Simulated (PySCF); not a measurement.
# Electric field gradients of SMILES [H][In]([H])[O]CC, C₂H₇InO

Geometry:
```tsv
atom	x (Å)	y (Å)	z (Å)
In1	1.096	1.603	-0.987
H2	2.680	2.209	-1.240
H3	-0.461	2.116	-1.505
O4	1.253	-0.031	0.165
C5	0.300	-0.917	0.652
C6	-1.139	-0.600	0.295
H7	0.537	-1.939	0.289
H8	0.387	-0.969	1.757
H9	-1.823	-1.351	0.722
H10	-1.441	0.387	0.682
H11	-1.292	-0.594	-0.798
```

Method: field gradients with picture change at PBE0/pcSseg-1 (x2c-TZVPall-2c with s functions decontracted on In), two-component X2C with spin–orbit coupling (screened-nuclear two-electron part), isolated molecule, finite nuclei, structure from PBE0-D3(BJ)/def2-SVP; PySCF integrals, density fitting.

Quadrupole moments (barn): 115In 0.77, 17O -0.02558.

Task: Give Vzz, the asymmetry η and eQq/h.

Result: 
```
nucleus  atoms  Vzz (au)     η  eQq/h (MHz)
  115In    In1     5.784  0.54       1046.4
    17O     O4     1.688  0.12       -10.15
```

Task: What do the heavy atoms' gradients become without picture change?

Result: 
```csv
atoms,with picture change,without
In1,5.784,6.337
```

Vzz in au. Without picture change the untransformed operator acts on decoupled orbitals, whose amplitude near the nucleus is too large.

The PySCF run behind this (11 atoms in its input) took 42 s (wall time) on one thread of AMD EPYC 9B45, with a peak memory of 1.2 GiB. The host was shared with other jobs.
